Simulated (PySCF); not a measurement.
Species: C6H8NO2 (charge -1).
Numbering: `[H]/[N:9]=[CH:8]\[CH2:7]/[C:5](=[CH:4]/[C:2]([CH3:1])=[O:3])[O-:6]` (hydrogens: H10, H11, H12 on C1; H13 on C4; H14, H15 on C7; H16 on C8; H17 on N9)

A GFN2-xTB structure was refined with PBE0-D3(BJ)/def2-SVP geometry optimisation, gas phase (PySCF). Its GFN2-xTB values:

```tsv
coordinate	GFN2-xTB
C1–C2	1.519 Å
C1–H10	1.092 Å
C2=O3	1.233 Å
C2–C4	1.375 Å
C4=C5	1.415 Å
C4–H13	1.089 Å
C5–O6	1.250 Å
C5–C7	1.563 Å
C7–C8	1.481 Å
C7–H14	1.117 Å
C8=N9	1.278 Å
C8–H16	1.068 Å
N9–H17	1.003 Å
C1–C2–O3	119.0°
C1–C2–C4	118.9°
C2–C4–C5	127.6°
O3–C2–C4	122.1°
C4–C5–O6	128.9°
C4–C5–C7	114.8°
C5–C7–C8	107.3°
O6–C5–C7	116.3°
C2–C4–C5–O6	2°
C4–C5–C7–C8	-79°
C5–C7–C8–N9	-102°
```

How do these coordinates change at the PBE0-D3(BJ)/def2-SVP level?

```
 coordinate  PBE0-D3(BJ)/def2-SVP (Å or °)  change
      C2–C4                          1.433  +0.058
     C8–H16                          1.112  +0.044
     N9–H17                          1.039  +0.036
      C7–C8                          1.511  +0.030
      C5–C7                          1.538  -0.025
      C8=N9                          1.267  -0.011
      C4=C5                          1.405  -0.010
     C1–H10                          1.102  +0.010
     C7–H14                          1.108  -0.009
      C5–O6                          1.256  +0.006
     C4–H13                          1.094  +0.005
      C2=O3                          1.237  +0.004
      C1–C2                          1.522  +0.003
   C5–C7–C8                          114.6    +7.3
   C4–C5–C7                          115.9    +1.1
   O3–C2–C4                          123.1    +1.0
   C4–C5–O6                          128.1    -0.8
   C1–C2–C4                          118.4    -0.5
   C1–C2–O3                          118.6    -0.4
   O6–C5–C7                          116.0    -0.3
   C2–C4–C5                          127.3    -0.3
C5–C7–C8–N9                            -26     +76
C4–C5–C7–C8                           -135     -56
C2–C4–C5–O6                              0      -2
```

The energy falls by 0.369 eV over 30 energy and gradient evaluations, the largest force component goes from 0.0588 to 3.9e-04 Eh/bohr, and the atoms move by 0.753 Å rms after alignment. The bond that changes most is C2–C4 (ends: ketone carbonyl carbon; carbon bonded to 2 C and H), which lengthens by 0.058 Å. Bonds longer at the end by more than 0.005 Å: 8 of 16; shorter: 5. Among the dihedrals that turn most is H14–C7–C8–H16, from -167° to -86°. Rotational constants go from 3375, 849.4, 754.6 to 4120, 821.4, 723.1 MHz.

The run used 166 basis functions and 239 SCF cycles in all.

Whether it is a minimum is left open (no frequencies). The geometry's basis has no diffuse functions, a weakness for an anion.

One conformer stands for the species.

Timing: the PBE0-D3(BJ)/def2-SVP geometry optimisation behind this (17 atoms in its input) took 8.7 min (wall time) on one thread of Intel Xeon Platinum 8259CL, with a peak memory of 0.68 GiB. The host was shared, so the time is rough.
